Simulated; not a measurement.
Reactions of C₃H₈BCl, SMILES `BC(Cl)CC`.

Program: an electronic-structure code. Geometries: PBE0-D4/def2-TZVP. ΔE: electronic, gas phase. CBS: MP2 limit from def2 TZ/QZ plus the TZ coupled-cluster correction, frozen cores. This one scheme is used for every species. DFT in def2-TZVPP. Elements past krypton have def2 core potentials. For Ge, I outer-core shells are correlated without core-valence functions, which leaves a few kJ/mol of doubt a bond. Scalar relativity is left out up to krypton. Each species was taken in one conformer, which may not be the lowest. Close contacts that the SMILES don't draw, and that count in the energies: Cl···B 2.13 Å in `BC(Cl)CC`; Cl···B 2.30 Å in `CBC(C)Cl`; Cl···B 2.09 Å in `BC(C)(C)Cl`; I···B 2.47 Å in `BC(Cl)I`.

| reaction | ωB97X-V (kcal/mol) | B2PLYP (kcal/mol) | ωB97M-V (kcal/mol) |
| --- | --- | --- | --- |
| `BC(Cl)CC` → `CC(C)BCl` | -34.3 | -34.3 | -34.0 |
| `BC(Cl)CC` → `CBC(C)Cl` | -10.7 | -10.9 | -11.0 |
| `BC(Cl)CC` → `BC(C)(C)Cl` | -3.3 | -3.2 | -3.7 |
| `BC(Cl)CC` + `C[O][GeH]([OH])[O]C` → `CC[O][GeH]([O]C)[O]C` + `BCCl` | 14.1 | 14.7 | 15.9 |
| `BC(Cl)CC` + HI → `BC(Cl)I` + `CC` | 3.0 | 0.0 | 2.5 |
| `BC(Cl)CC` + `S[SiH2]BCl` → `CS[SiH2]BCl` + `BC(C)Cl` | 3.0 | 3.4 | 3.0 |
| `BC(Cl)CC` + H₂ → `BCCl` + `CC` | -10.3 | -11.3 | -9.2 |
| `BC(Cl)CC` + `[CH3][Al]([OH])[OH]` → `C[O][Al]([CH3])[OH]` + `BC(C)Cl` | 13.3 | 13.4 | 14.0 |
| `BC(Cl)CC` + H–F → `BC(F)CC` + HCl | 7.5 | 9.0 | 9.2 |
| `BC(Cl)CC` + `C1N[SiH2]1` → `BN1C[SiH2]1` + `CCCCl` | -31.9 | -32.8 | -31.2 |

Question: Give the CCSD(T)/CBS values in the same order. (Estimate.)

Answer: the program gave: -34.1, -10.6, -3.5, 16.5, -0.1, 3.4, -8.5, 15.2, 11.9, -31.1 kcal/mol.

Largest T1 diagnostic: 0.014, for `BN1C[SiH2]1`.

Wall times of runs on species here (2 to 20 atoms): PBE0-D4/def2-TZVPP single point (22 runs), 0.05 to 6 s each on 2 to 6 threads, plus one NVIDIA H100 GPU for 2 of the runs; PBE0-D4/def2-TZVP vibrational analysis (15 runs), 0.15 s to 4.3 min each on 2 to 4 threads. They ran on various AMD EPYC and Arm Neoverse processors (where recorded). Some hosts and some GPUs were shared, and the program was a development build.
